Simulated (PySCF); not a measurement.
Cl$_{2}$Y (SMILES [Cl][Y+][Cl]), charge +1, singlet, geometry from GFN2-xTB (such geometries of metal compounds can be far from the true shape) (the multiplicity is a formal guess) (core potentials on Y); HF/def2-SVP, SS(V)PE(chloroform) in PySCF.

Here is a job for PySCF.
```python
from pyscf import gto, scf, solvent

mol = gto.Mole()
mol.atom = '''
    Y     0.540340    0.129564    0.583704
    Cl    0.613386    0.152533   -1.877962
    Cl   -1.852990   -0.449768    0.538876
'''
mol.basis = 'def2-svp'
mol.ecp = {'Y': 'def2-svp'}
mol.charge = 1
mol.spin = 0
mol.verbose = 4
mol.build()

mf = scf.RHF(mol)
mf = mf.PCM()
mf.with_solvent.method = 'SS(V)PE'
mf.with_solvent.eps = 4.7113
mf.kernel()
mf.analyze()
```

### Question
Predict the main parts of the log of this PySCF run.

### Answer

```
PySCF version 2.14.0

[INPUT] verbose = 4
[INPUT] num. atoms = 3
[INPUT] num. electrons = 44
[INPUT] charge = 1
[INPUT] spin (= nelec alpha-beta = 2S) = 0
[INPUT] symmetry False subgroup None
[INPUT] Mole.unit = angstrom
[INPUT] Symbol           X                Y                Z      unit          X                Y                Z       unit  Magmom
[INPUT]  1 Y      0.540340000000   0.129564000000   0.583704000000 AA    1.021094614147   0.244840475603   1.103040697813 Bohr   0.0
[INPUT]  2 Cl     0.613386000000   0.152533000000  -1.877962000000 AA    1.159131548642   0.288245594958  -3.548833852340 Bohr   0.0
[INPUT]  3 Cl    -1.852990000000  -0.449768000000   0.538876000000 AA   -3.501643611558  -0.849938339593   1.018328055101 Bohr   0.0

nuclear repulsion = 123.988113980301
number of shells = 27
number of NR pGTOs = 129
number of NR cGTOs = 67
basis = def2-svp
ecp = {'Y': 'def2-svp'}

******** <class 'pyscf.solvent._attach_solvent.PCMRHF'> ********
method = PCMRHF
initial guess = minao
damping factor = 0
level_shift factor = 0
DIIS = <class 'pyscf.scf.diis.CDIIS'>
diis_start_cycle = 1
diis_space = 8
diis_damp = 0
SCF conv_tol = 1e-09
SCF conv_tol_grad = None
SCF max_cycles = 50
direct_scf = True
direct_scf_tol = 1e-13
******** <class 'pyscf.solvent.pcm.PCM'> (In testing) ********

WARN: PCM is an experimental feature. It is still in testing.
Features and APIs may be changed in the future.

lebedev_order = 29 (302 grids per sphere)
eps = 4.7113
frozen = False
Set gradient conv threshold to 3.16228e-05
Initial guess from minao.
PCM E_diel = -0.0577517798303051
Solvent Energy = -0.0577517798303051
init E= -951.342811704007
  HOMO = -0.502166737115208  LUMO = -0.22245926254752  gap/eV = 7.61123
PCM E_diel = -0.149209575368347
Solvent Energy = -0.149209575368347
cycle= 1 E= -956.614719684496  delta_E= -5.27  |g|= 0.477  |ddm|= 4.21
  HOMO = -0.440856158629032  LUMO = -0.0449847628231872  gap/eV = 10.77221
PCM E_diel = -0.14557982365093
Solvent Energy = -0.14557982365093
cycle= 2 E= -956.648536076488  delta_E= -0.0338  |g|= 0.081  |ddm|= 0.586
  HOMO = -0.472925984983763  LUMO = -0.0449521154475789  gap/eV = 11.64576
PCM E_diel = -0.14705979789913
Solvent Energy = -0.14705979789913
cycle= 3 E= -956.651361059117  delta_E= -0.00282  |g|= 0.0248  |ddm|= 0.149
  HOMO = -0.466134372903027  LUMO = -0.0442457047909457  gap/eV = 11.48018
PCM E_diel = -0.146632586169518
Solvent Energy = -0.146632586169518
cycle= 4 E= -956.651754679864  delta_E= -0.000394  |g|= 0.00732  |ddm|= 0.0511
  HOMO = -0.466540323770524  LUMO = -0.0435109972555772  gap/eV = 11.51121
PCM E_diel = -0.146844397319916
Solvent Energy = -0.146844397319916
cycle= 5 E= -956.651823456071  delta_E= -6.88e-05  |g|= 0.00134  |ddm|= 0.0331
  HOMO = -0.466402515166895  LUMO = -0.0436940971817315  gap/eV = 11.50248
PCM E_diel = -0.146824649052573
Solvent Energy = -0.146824649052573
cycle= 6 E= -956.651824725637  delta_E= -1.27e-06  |g|= 0.0004  |ddm|= 0.00311
  HOMO = -0.466435714029958  LUMO = -0.0437061808930714  gap/eV = 11.50306
PCM E_diel = -0.146851190238544
Solvent Energy = -0.146851190238544
cycle= 7 E= -956.651824860565  delta_E= -1.35e-07  |g|= 7.77e-05  |ddm|= 0.00113
  HOMO = -0.46643559723522  LUMO = -0.0437040146282293  gap/eV = 11.50311
PCM E_diel = -0.146852427318346
Solvent Energy = -0.146852427318346
cycle= 8 E= -956.651824866992  delta_E= -6.43e-09  |g|= 2.16e-05  |ddm|= 0.000246
  HOMO = -0.466437368985782  LUMO = -0.043704364494431  gap/eV = 11.50315
PCM E_diel = -0.146852475549603
Solvent Energy = -0.146852475549603
cycle= 9 E= -956.651824867532  delta_E= -5.39e-10  |g|= 4e-06  |ddm|= 8.68e-05
  HOMO = -0.46643714476639  LUMO = -0.0437042563329868  gap/eV = 11.50315
PCM E_diel = -0.146852456157461
Solvent Energy = -0.146852456157461
Extra cycle  E= -956.651824867546  delta_E= -1.43e-11  |g|= 1.81e-06  |ddm|= 7.94e-06
converged SCF energy = -956.651824867546
**** SCF Summaries ****
Total Energy =                        -956.651824867546111
Nuclear Repulsion Energy =             123.988113980301421
One-electron Energy =                -1573.642200566020620
Two-electron Energy =                  493.149114174330521
Two-electron Coulomb Energy =          552.779954148457932
DFT Exchange-Correlation Energy =      -59.630839974127412
HOMO-LUMO gap [eV] =                    11.503147810510921
**** MO energy ****
MO #1   energy= -104.802211420706  occ= 2
MO #2   energy= -104.802099901368  occ= 2
MO #3   energy= -10.5649976072715  occ= 2
MO #4   energy= -10.5648860443407  occ= 2
MO #5   energy= -8.03882956059213  occ= 2
MO #6   energy= -8.03871840571991  occ= 2
MO #7   energy= -8.03762789575109  occ= 2
MO #8   energy= -8.03751576049788  occ= 2
MO #9   energy= -8.03748012146569  occ= 2
MO #10  energy= -8.03736904933072  occ= 2
MO #11  energy= -2.42351873427275  occ= 2
MO #12  energy= -1.47080818736465  occ= 2
MO #13  energy= -1.47005850937147  occ= 2
MO #14  energy= -1.46834007982844  occ= 2
MO #15  energy= -1.07933845519083  occ= 2
MO #16  energy= -1.0744979147116   occ= 2
MO #17  energy= -0.524198268765568 occ= 2
MO #18  energy= -0.520335467907335 occ= 2
MO #19  energy= -0.506183205498847 occ= 2
MO #20  energy= -0.492681532521602 occ= 2
MO #21  energy= -0.484187930611234 occ= 2
MO #22  energy= -0.46643714476639  occ= 2
MO #23  energy= -0.0437042563329868 occ= 0
MO #24  energy= -0.00314065784830202 occ= 0
MO #25  energy= -0.00129980554598697 occ= 0
MO #26  energy= 0.0140543361984238 occ= 0
MO #27  energy= 0.0150711095946746 occ= 0
MO #28  energy= 0.0355849075786643 occ= 0
MO #29  energy= 0.0446949407910506 occ= 0
MO #30  energy= 0.0839795103288511 occ= 0

WARN: System has nonzero charge 1; the dipole moment is origin-dependent.
Location of origin: [0. 0. 0.]

Dipole moment(X, Y, Z, Debye):  9.00876,  2.16171,  9.73086
```
